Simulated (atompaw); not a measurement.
Ce: PAW (atompaw) pseudisation with PBE, scalar-relativistic reference atom.

atompaw 4.2.0.5 input, output lines left out:

```
Ce 58
GGA-PBE scalarrelativistic loggrid 2001 logderivrange -2 5 176
6 6 5 4 0 0
6 1 0
5 2 1
4 3 1
0 0 0
c
c
c
c
c
v
c
c
c
c
v
c
c
v
c
2
3.00 2.40 2.45 1.60
y
2.8
n
y
0.5
n
y
2.05
n
custom rrkj gramschmidtortho gaussian
3 0 troulliermartins
3.00
3.00
3.00
3.00
3.00
3.00
```

All-electron outer shells of the reference configuration (PBE, scalar-relativistic, ld1.x):

```
shell  level (eV)  outermost node (bohr)  outermost maximum (bohr)
   5p      -23.22                   0.81                      1.55
   4f       -5.38                      –                      0.71
   6s       -3.74                   1.82                      3.72
   5d       -3.06                   0.92                      2.15
   6p       -1.35                   2.16                      4.90
```

(1) Is a potential produced?

Results:

(1) No. atompaw 4.2.0.5 stopped with "atompaw: The overlap operator has at least one negative eigenvalue!": the overlap operator built from these waves and projectors is not positive definite.

Run time: the atompaw run behind this lasted 12 s of wall time on one thread (processor not recorded).
